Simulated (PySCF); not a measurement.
Does the structure fit the spectrum?

A compound C$_{6}$H$_{11}$ClOSi gives the data below (simulated from a calculation) and was assigned the structure `CC(C)=C(C=O)C[SiH2]Cl`.

13C{1H} NMR (computed): δ 186.1 (C), 184.5 (C), 149.9 (C), 27.4 (CH3), 27.0 (CH2), 16.9 (CH3).

1H NMR (600 MHz, computed): δ 4.27 (s, 3H), 2.79 (q, 2H), 2.47 (s, 3H), 1.15 (t, 3H).

[PySCF: shielding tensors at PBE0/pcSseg-1 (GIAO); geometry: GFN2-xTB; no solvent model; fast rotation and ring inversion assumed for equivalent nuclei; a single conformation; non-relativistic Hamiltonian]

Scale: TMS for 1H and 13C (reference shieldings calculated alike).

Task: Compare with the shifts computed for the proposed structure, pairing carbons in order of shift.

Result: Atoms are numbered as in `[CH3:1][C:2]([CH3:3])=[C:4]([CH:5]=[O:6])[CH2:7][SiH2:8][Cl:9]`. Hydrogens are named by the atom that carries them.

| atom | computed for proposal | given list | difference |
| --- | --- | --- | --- |
| C5 | 193.1 | 186.1 | +7.0 |
| C2 | 175.8 | 184.5 | -8.7 |
| C4 | 141.7 | 149.9 | -8.2 |
| C3 | 27.9 | 27.4 | +0.5 |
| C1 | 22.6 | 27.0 | -4.4 |
| C7 | 20.2 | 16.9 | +3.3 |

The rms difference is 6.1 ppm and the largest -8.7 ppm at C2 (β carbon of a C=C–C=O unit). The carbon types in order of shift don't match either: CH, C, C, CH3, CH3, CH2 for the proposal against C, C, C, CH3, CH2, CH3 in the data. The proposal doesn't fit.

Task: Which isomer fits?

Result: `C(C)/C(C(=O)Cl)=C(\C)[SiH3]`.

1. Carbon types of the structure: 3 × C, 1 × CH2, 2 × CH3, leaving 3 H on heteroatoms.
2. δC 186.1: β carbon of a C=C–C=O unit; conjugation with the carbonyl draws π density from the β position.
3. δC 184.5: carbonyl carbon.
4. δC 149.9: α carbon of a C=C–C=O unit; an sp2 carbon of a C=C bond.
5. δC 27.0: allylic sp3 CH2; a saturated carbon with 2 carbon neighbours and no heteroatom attached.

Other isomers checked: CC(C)/C([SiH3])=C/C(=O)Cl (rms 10.6 ppm); CCC(=O)/C(Cl)=C/[SiH2]C (rms 18.2 ppm).

The shifts were computed for this structure.

Carbons that carry Cl, above all several Cl atoms, come out too deshielded, partly because spin–orbit coupling is missing. Shifts are as computed. Against solution values, carbons near 30 ppm lie about +3 ppm off and those near 130 ppm about +5 ppm; carbons on Cl a further +6 ppm. Of 1211 compounds with measured shifts, 218 miss one by over three times the rms of a fit or turn the order of signals round; such compounds aren't used in these exercises. No couplings were computed; multiplicities are counted from neighbouring protons, with m where these are inequivalent, close in shift, in a saturated or five-membered ring or joined by F or P, and br s for small geminal =CH2 splittings.

Timing: 4 timed runs behind this (PBE0/pcSseg-1 NMR shielding; inputs of 20 atoms) took 32 s to 1.7 min of wall time each, on one thread of Arm Neoverse V2 or Intel Xeon at 2.7 GHz (where recorded). Some hosts were shared with other jobs.
